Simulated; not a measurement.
One start relaxed at several levels (unnamed code in def2-TZVP with def2 ECPs; the program runs unrestricted): WN, multiplicity 2.

```xyz
2

W     -0.0233    -0.0121    -1.1144
N      0.0233     0.0121     1.1144
```
Charge 0, spin multiplicity 2.

Bonds are judged by distance (1.2 times the sum of covalent radii, 1.32 for bridging hydrogen, 1.5 where pieces are held stiffly; atoms across a flat four-ring of two O, N, S or halogen bridges, and doubly bridged s-block atoms, are not joined).

The multiplicity alone is fixed; the levels may sit in different spatial states. CCSD(T) was run as well and is left out as doubtful (T1 = 0.071).

```
level         first stationary point  lowering from it (kcal/mol)  final structure  point group  N–W bonds (Å)  lowest mode (cm⁻¹)  rough cost (core-s, shared machine)
------------  ----------------------  ---------------------------  ---------------  -----------  -------------  ------------------  -----------------------------------
PBE                          minimum                          0.0       same bonds          C∞v          1.666                1120                                   50
r2SCAN                       minimum                          0.0       same bonds          C∞v          1.658                1141                                   90
B3LYP (VWN5)                 minimum                          0.0       same bonds          C∞v          1.657                1148                                   40
PBE0                         minimum                          0.0       same bonds          C∞v            [?]                 [?]                                   40
```

Q: Estimate the withheld PBE0 entries.

A: 
- PBE0, N–W bonds (Å): 1.646
- PBE0, lowest mode (cm⁻¹): 1173

Spin–orbit coupling is left out, which matters for heavy atoms.
PBE: At this level the state lies 7.99 kcal/mol above the end found at multiplicity 4.
PBE: <S²> is 1.47 against 0.75 for a pure state, so the energy is that of a mixture of spin states.
r2SCAN: At this level the state lies 9.84 kcal/mol above the end found at multiplicity 4, a state with doubts of its own.
r2SCAN: <S²> is 1.60 against 0.75 for a pure state, so the energy is that of a mixture of spin states.
B3LYP (VWN5): At this level the state lies 5.11 kcal/mol above the end found at multiplicity 4.
B3LYP (VWN5): <S²> is 1.38 against 0.75 for a pure state, so the energy is that of a mixture of spin states.
PBE0: At this level the state lies 10.7 kcal/mol above the end found at multiplicity 4.
PBE0: <S²> is 1.50 against 0.75 for a pure state, so the energy is that of a mixture of spin states.
